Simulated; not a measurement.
Computed with an electronic-structure code on PBE0-D4/def2-TZVP structures; ΔE is electronic, products minus reactants. CCSD(T)/CBS adds triple-zeta CCSD(T) − MP2 to the extrapolated MP2 energy (def2 sets, frozen cores). This one scheme is used for every species. Functionals use def2-TZVPP. One conformer a species, not always the lowest.

Consider the ligand exchange at the Si–F bond: `C[SiH](F)[SiH2]F` + H₂S → `C[SiH](F)[SiH2]S` + H–F.

CCSD(T)/CBS gives +0.63 eV.

Task: Another level gave +0.59 eV. Which?
A. r2SCAN-D4/def2-TZVPP
B. SCS-MP2/def2-TZVPP
C. PBE/def2-TZVPP
D. PBE0-D4/def2-TZVPP

Result: C. PBE 0.59, r2SCAN-D4 0.65, SCS-MP2/def2-TZVPP 0.70, PBE0-D4 0.53 eV.

Largest T1 diagnostic among the species: 0.012.

In def2-TZVPP, CCSD(T) changes the Hartree–Fock value by −0.26 eV (the triples alone add −0.05 eV) and MP2 changes it by −0.32 eV. The D4 term adds −0.11 eV with B3LYP and −0.06 eV with PBE0; it sums over pairs of atoms, weighted by their polarisabilities, and B3LYP, whose exchange is more repulsive, gets the larger term.

B3LYP here is the variant with VWN-RPA as its local correlation; programs differ in this.

CCSD(T)/CBS has its own doubt, a few kJ/mol and more with outer-core shells, so smaller differences from it don't rank the levels.

Wall-clock times of runs on species here (2 to 12 atoms): PBE0-D4/def2-TZVPP single point (4 runs), 0.15 to 4.3 s each; CCSD(T)/def2-TZVPP single point (4 runs), 0.25 s to 2.7 min each. They ran on 2 to 4 threads of Arm Neoverse V1 or Intel Xeon Platinum 8259CL (where recorded). Some hosts were shared, so the times are rough. The program was a development build.
